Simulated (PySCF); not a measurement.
This PySCF input asks for the NMR shieldings of `O=C[C@@H](C#[N+][GaH2-][O]C)C`, C$_{5}$H$_{10}$GaNO$_{2}$; the geometry comes from GFN2-xTB.

```python
import basis_set_exchange as bse
import numpy as np
from pyscf import gto, dft
from pyscf.prop import nmr

atoms = """
C     2.537992    0.962707    0.564097
O     2.209913   -0.253290   -0.054322
Ga    1.974158   -1.820096   -0.716406
N    -0.147709   -1.735988   -0.831768
C    -0.941349   -0.935478   -0.613062
C    -1.877605    0.095123   -0.287190
C    -2.495282   -0.141842    1.095101
C    -1.144765    1.446759   -0.356150
O    -1.266834    2.297351    0.466046
H     3.024088    0.787968    1.527484
H     3.215934    1.540758   -0.070038
H     1.631059    1.554437    0.734937
H     2.259081   -1.898390   -2.224229
H     2.105761   -3.001381    0.257695
H    -2.657702    0.127058   -1.060695
H    -1.710825   -0.221597    1.844061
H    -3.130113    0.703065    1.349204
H    -3.086195   -1.053612    1.102472
H    -0.509413    1.555699   -1.251449
"""
names = dict.fromkeys(["C", "O", "Ga", "N", "H"], "pcSseg-1")
basis = {el: gto.basis.parse(bse.get_basis(n, elements=[el], fmt="nwchem")) for el, n in names.items()}
mol = gto.M(atom=atoms, basis=basis, charge=0, verbose=0)
mf = dft.RKS(mol, xc="PBE0")
mf.grids.level = 2
mf.grids.alignment = dft.numint.BLKSIZE   # the property module wants whole blocks of grid points
mf.conv_tol = 1e-9
mf.kernel()

calc = nmr.RKS(mf)   # GIAO
C = mf.mo_coeff
Co = C[:, mf.mo_occ > 0]
resp = mf.gen_response(singlet=True, hermi=2)
def vind(x):   # induced exchange potential for any number of trial vectors
    d = np.einsum("pi,xij,qj->xpq", C, 2 * x.reshape(-1, C.shape[1], Co.shape[1]), Co, optimize=True)
    return np.einsum("xpq,pi,qj->xij", resp(d - d.transpose(0, 2, 1)), C, Co, optimize=True).ravel()
mo1, _ = nmr.rhf.solve_mo1(calc, with_cphf=vind)
sigma = calc.kernel(mo1)
for i, s in enumerate(sigma):   # ppm
    w = np.linalg.eigvalsh((s + s.T) / 2)
    print("%2d %-2s iso %8.1f  s11 %8.1f  s22 %8.1f  s33 %8.1f" % (i, mol.atom_pure_symbol(i), w.mean(), *w))
```

Problem. Give the expected output.

Solution. 
```
 0 C  iso    128.5  s11     98.6  s22    104.3  s33    182.6
 1 O  iso    324.1  s11    216.3  s22    305.4  s33    450.8
 2 Ga iso   1497.4  s11   1276.1  s22   1545.0  s33   1671.1
 3 N  iso     -6.5  s11   -165.7  s22   -151.0  s33    297.3
 4 C  iso     50.9  s11    -58.4  s22    -57.6  s33    268.6
 5 C  iso    147.3  s11    126.5  s22    146.8  s33    168.6
 6 C  iso    174.1  s11    167.1  s22    170.8  s33    184.3
 7 C  iso     -9.2  s11   -105.1  s22    -15.9  s33     93.4
 8 O  iso   -363.2  s11  -1001.8  s22   -469.3  s33    381.4
 9 H  iso     27.4  s11     23.2  s22     24.8  s33     34.2
10 H  iso     27.4  s11     23.0  s22     24.9  s33     34.3
11 H  iso     27.8  s11     22.0  s22     27.7  s33     33.8
12 H  iso     27.2  s11     21.0  s22     21.9  s33     38.7
13 H  iso     27.3  s11     20.9  s22     22.0  s33     38.9
14 H  iso     28.5  s11     23.8  s22     28.2  s33     33.5
15 H  iso     30.2  s11     26.1  s22     28.9  s33     35.5
16 H  iso     29.7  s11     25.1  s22     27.1  s33     37.0
17 H  iso     30.3  s11     25.9  s22     28.3  s33     36.6
18 H  iso     21.6  s11     19.3  s22     21.4  s33     24.0
```

These numbers come from an equivalent density-fitted implementation of the same equations, which agrees with the script to about 0.01 ppm for H and up to a few tenths of a ppm for heavy atoms, so last digits may differ.

Relativistic effects, spin–orbit coupling among them, are left out; they matter for Ga and for the light atoms bonded to it.

Size and cost of the density-fitted run: 227 basis functions, 110 s wall time on 1 thread of an Arm Neoverse N1, shared host; peak memory 1 GiB.
